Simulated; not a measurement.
CSi (SMILES [C]=[Si]), triplet, geometry from GFN2-xTB; the program with B3LYP/pcseg-1.

A correct input:

The program was given this input:
Input:
```yaml
crystal:
  periodic: [false, false, false]
  atoms:
    - {symbol: Si, position_ang: [-0.00000000, -0.00000000, -0.51650348]}
    - {symbol: C, position_ang: [0.00000000, 0.00000000, 1.20517479]}
basis:
  gaussian:
    orbitals: pcseg-1.json
hamiltonian:
  xc: b3lyp
magnetization: {spin_polarized: true, initial_magnetization: 2}
```
The basis file holds pcseg-1 in the JSON format of the Basis Set Exchange.

It converges to -327.37226 Eh.

Edit:
```diff
 crystal:
-  periodic: [false, false, false]
   atoms:
```

Question: What does the program do after this edit?

Answer: periodic was left out. The program stops before any SCF cycle: `Error: YAML parse error: error: line 2 column 3: crystal: missing field 'lattice' (a structure is typed as 'lattice' and 'atoms', a molecule's as 'atoms' in Å alone, or read from a run's directory, 'checkpoint')`.

Edit:
```diff
   xc: b3lyp
-magnetization: {spin_polarized: true, initial_magnetization: 2}
```

Question: What does the program do after this edit?

Answer: The magnetization block was left out for an open shell. The run ends without an error, but with the wrong result: -327.32801 Eh against -327.37226 Eh for the correct input (27.77 kcal/mol). Signs: <S^2> 0.00 in place of 2.03.

Edit:
```diff
   atoms:
-    - {symbol: Si, position_ang: [-0.00000000, -0.00000000, -0.51650348]}
+    - {symbol: Si, position: [-0.00000000, -0.00000000, -0.51650348]}
```

Question: What happens when this is run?

Answer: position was typed without its unit. The program stops before any SCF cycle: `Error: invalid value for 'crystal.atoms': an atom of a molecule in open space has symbol and position_ang alone`.

Edit:
Input:
```diff
   atoms:
-    - {symbol: Si, position_ang: [-0.00000000, -0.00000000, -0.51650348]}
-    - {symbol: C, position_ang: [0.00000000, 0.00000000, 1.20517479]}
+    - {symbol: Si, position_ang: [-0.00000000, -0.00000000, -0.97605012]}
+    - {symbol: C, position_ang: [0.00000000, 0.00000000, 2.27745029]}
 basis:
```

Question: Predict the outcome of the edited job.

Answer: Coordinates in bohr were typed under position_ang. The run ends without an error, but with the wrong result: -327.23240 Eh against -327.37226 Eh for the correct input (87.8 kcal/mol). Signs: <S^2> 2.97 in place of 2.03.
